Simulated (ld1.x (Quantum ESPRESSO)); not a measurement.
**ytterbium: variants of one ultrasoft potential**

Base potential:

| Item | Value |
| --- | --- |
| Element | ytterbium |
| Generator | ld1.x (Quantum ESPRESSO) 7.5 |
| Type | ultrasoft |
| Functional | PBE |
| Relativity | scalar-relativistic |
| Frozen core | [Kr] 4d10 4f14 |
| Valence charge | 10 |
| Reference configuration | 5s2 5p6 5d0 6s1 6p1 |
| Partial waves | 5s (bound): rcut 1.85, rcutus 2.40 bohr; 6s (bound): rcut 1.85, rcutus 2.40 bohr; 5p (bound): rcut 2.20, rcutus 2.85 bohr; 6p (bound): rcut 2.20, rcutus 2.85 bohr; 5d (bound, empty): rcut 2.05, rcutus 2.55 bohr; 5d channel at 0.35 Ry: rcut 2.05, rcutus 2.55 bohr |
| Local potential | all-electron potential smoothed inside 2.70 bohr (lloc = -1) |
| Core correction | a·sin(br)/r model core inside 2.00 bohr |
| Augmentation charge | PSQ, inside the norm-conserving radii |

Cutoffs, loose and tight: the cutoffs (Ry, on a coarse ladder) from which the occupation-weighted sum of valence levels, in a spherical-Bessel basis at the reference potential, stays within 10 and 1 mRy of its value at 400 Ry. They do not see the model core or the augmentation charge, which bear on the density cutoff. Test errors are all-electron minus pseudo excitation energies from the reference, over the configurations 5s2 5p6 5d0 6s2 6p0; 5s2 5p6 5d0 6s1 6p0; 5s2 5p6 5d0 6s0 6p0; 5s2 5p6 5d0 6s0 6p1; 5s2 5p6 5d0.5 6s1.5 6p0; 5s2 5p6 5d1 6s0 6p0; 5s2 5p5 5d0 6s2 6p0. A dash means not determined; rows that change the core or the reference have their own tests.

```tsv
change	outcome	cutoff, loose	cutoff, tight	bound ghosts	largest test error (meV)
base	generated	15 Ry	25 Ry	none	test run stopped at test 1 of 7 (negative rho)
waves 5d (bound): rcut 2.05, rcutus 3.50 bohr; 5d channel at 0.35 Ry: rcut 2.05, rcutus 3.50 bohr	generated	15 Ry	25 Ry	none	test run stopped at test 1 of 7 (negative rho)
core correction none	generated	15 Ry	25 Ry	none	test run stopped at test 1 of 7 (negative rho)
functional LDA (PZ)	generated	15 Ry	25 Ry	none	test run stopped at test 1 of 9 (negative rho)
all radii but the core radius scaled by about 0.81 (s 1.94, p 2.30, d 2.06 bohr, rcut 1.50/1.78/1.66); local potential all-electron potential smoothed inside 2.18 bohr (lloc = -1)	failed: chargeps: negative rho	–	–	–	–
waves 5p (bound): rcut 2.12, rcutus 2.24 bohr; 6p (bound): rcut 2.12, rcutus 2.24 bohr	failed: find_q: problem finding q	–	–	–	–
reference 5s2 5p6 5d0 6s1 6p0	generated	15 Ry	18 Ry	none	-1998 over the solved tests; test run stopped at test 6 of 7 (negative rho), 2 before it not solved
```

Time and hardware: 7 timed runs behind this (2 unconverged or failed) lasted 0.25 to 4.4 s of wall time each (median 1.6 s), on one thread (processor not recorded).
